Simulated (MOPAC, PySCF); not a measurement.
[Ta(OH)3(CH3)2], neutral singlet in the gas phase. 

Cartesian coordinates (Å):
```xyz
15

Ta     0.5121    -0.3350     0.3226
O     -0.2613    -1.0750     1.9197
H     -1.0720    -1.2674     2.4107
O      0.9148     0.5144    -1.3368
H      0.6519     0.9349    -2.1663
O      1.6966    -1.8359     0.0364
H      1.6626    -2.6003     0.6383
C     -1.5919    -0.2173    -0.3611
H     -1.7168    -0.2387    -1.4590
H     -1.9317     0.7841    -0.0107
H     -2.2693    -0.9680     0.0854
C      1.2528     1.3868     1.4444
H      2.1067     1.8806     0.9466
H      1.5305     1.1313     2.4829
H      0.4139     2.1148     1.4854
```
Charge 0, spin multiplicity 1.

All levels are single points at this geometry (TPSS-D3(BJ)/def2-SVP); Pople sets use spherical d functions. Orbital energies aren't observables, and empty levels follow the basis.

TPSSh-D3(BJ)/def2-TZVP in PySCF gives gap (eV) = 5.45.

Problem. Estimate the gap (eV) from each of these levels: B3LYP-D3(BJ)/def2-TZVP in PySCF; PBE-D3(BJ)/def2-TZVP in PySCF; B3LYP/6-311+G** (LANL2DZ on Ta) in PySCF; B3LYP/LANL2DZ in PySCF; M06-2X/6-31G* (LANL2DZ on Ta) in PySCF; PBE/6-31G* (LANL2DZ on Ta) in PySCF; SVWN5/6-31G* (LANL2DZ on Ta) in PySCF; PM7 in MOPAC.

Solution. 
| level | gap (eV) |
|---|---|
| B3LYP-D3(BJ)/def2-TZVP in PySCF | 6.18 |
| PBE-D3(BJ)/def2-TZVP in PySCF | 4.39 |
| B3LYP/6-311+G** (LANL2DZ on Ta) in PySCF | 5.91 |
| B3LYP/LANL2DZ in PySCF | 6.08 |
| M06-2X/6-31G* (LANL2DZ on Ta) in PySCF | 8.69 |
| PBE/6-31G* (LANL2DZ on Ta) in PySCF | 4.29 |
| SVWN5/6-31G* (LANL2DZ on Ta) in PySCF | 4.23 |
| PM7 in MOPAC | 7.84 |
